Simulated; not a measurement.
The structure below was handed to an optimiser as a first guess. [H11Si5]+ (intended: bonds 11 H–Si, 4 Si–Si), all coordinates scaled by 0.88.

```xyz
16

Si    -0.9902    -0.0205     1.7712
Si     0.0261    -0.0164    -0.0147
Si    -0.0295     2.0128    -0.6123
Si    -1.0853    -1.2582    -1.3255
Si     1.9569    -0.7427     0.4625
H     -0.7084     0.5748     2.8859
H     -2.0913    -0.6046     2.1181
H      0.5356     2.7510     0.2739
H      0.5765     2.1059    -1.7400
H     -1.2659     2.3496    -0.7294
H     -0.3903    -1.4155    -2.3931
H     -1.3178    -2.3896    -0.7645
H     -2.1983    -0.6754    -1.5998
H      2.0808    -0.7976     1.7426
H      2.0671    -1.9211    -0.0356
H      2.8339     0.0475    -0.0393
```
Charge +1, spin multiplicity 1.

Calculation: PBE0/def2-TZVP, restricted as run.

After 38 energy evaluations the energy has fallen by 760.9 kJ/mol and it rearranges. Against the start: No longer counted as bonds: Si2–Si3 (2.12 → 2.67 Å). Newly counted as bonds: Si1–Si3 (3.28 → 2.31 Å), Si2–H9 (2.79 → 1.69 Å). The end point (Cs): minimum.

Final geometry:
```xyz
16

Si    -1.1568     0.4288     1.7800
Si     0.0777    -0.4263    -0.0106
Si    -0.5675     2.1409     0.3458
Si    -1.1612    -1.3833    -1.7796
Si     2.3779    -0.7952     0.3791
H     -0.4586     0.4587     3.0798
H     -2.5961     0.1027     1.7764
H      0.5960     3.0041     0.6369
H      0.2372     1.1093    -0.6916
H     -1.5255     2.6507    -0.6572
H     -0.3461    -1.2800    -3.0104
H     -1.3863    -2.7852    -1.3578
H     -2.4266    -0.6179    -1.8719
H      2.8192     0.2528     1.3289
H      2.4398    -2.1500     0.9746
H      3.0768    -0.7100    -0.9225
```

Another start of this set ends 1.79 kJ/mol lower at this level (bonds 12 H–Si, 5 Si–Si; Cs). Bonds are judged by distance (1.2 times the sum of covalent radii, 1.32 for bridging hydrogen, 1.5 where pieces are held stiffly; atoms across a flat four-ring of two O, N, S or halogen bridges, and doubly bridged s-block atoms, are not joined).
